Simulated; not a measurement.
Reactions of C3H6FNSi, SMILES `C=C=C(F)N[SiH3]`.

Computed with an electronic-structure code on PBE0-D4/def2-TZVP structures; ΔE is electronic, products minus reactants. CCSD(T)/CBS adds triple-zeta CCSD(T) − MP2 to the extrapolated MP2 energy (def2 sets, frozen cores). Elements past krypton have def2 core potentials. For Ga, In outer-core shells are correlated without core-valence functions, which leaves a few kJ/mol of doubt a bond. Scalar relativity is left out up to krypton. One conformer a species, not always the lowest.

```tsv
reaction	CCSD/CBS(def2) (kJ/mol)
`C=C=C(F)N[SiH3]` + `N=C(O)F` → `N=C(F)O[SiH3]` + `C=C=C(N)F`	-16
`C=C=C(F)N[SiH3]` + `O=C([SiH3])S` → `O=C([SiH3])S[SiH3]` + `C=C=C(N)F`	-10
`C=C=C(F)N[SiH3]` + `[OH][Ga]([OH])[SH]` → `[OH][Ga]([SH])[O][SiH3]` + `C=C=C(N)F`	-51
`C=C=C(F)N[SiH3]` + `[NH2][In]([OH])[SH]` → `[NH2][In]([SH])[O][SiH3]` + `C=C=C(N)F`	-60
`C=C=C(F)N[SiH3]` + `N[SiH](O)Cl` → `N[SiH](Cl)O[SiH3]` + `C=C=C(N)F`	-55
`C=C=C(F)N[SiH3]` + `F[SiH](F)S` → `F[SiH](F)S[SiH3]` + `C=C=C(N)F`	-11
```

Task: Give the CCSD(T)/CBS values in the same order. (Best estimate.)

Result: The calculation gave: -14, -12, -49, -57, -52, -12 kJ/mol.

Largest T1 diagnostic: 0.017, for `O=C([SiH3])S`.

Wall-clock times of runs on species here: PBE0-D4/def2-TZVP vibrational analysis (9 runs), 36 s to 3.4 min each. They ran on 2 to 4 threads of various AMD EPYC, Arm Neoverse and Intel Xeon processors (where recorded), plus one NVIDIA H100 GPU for one of the runs. Some shared hosts and GPUs; development build.
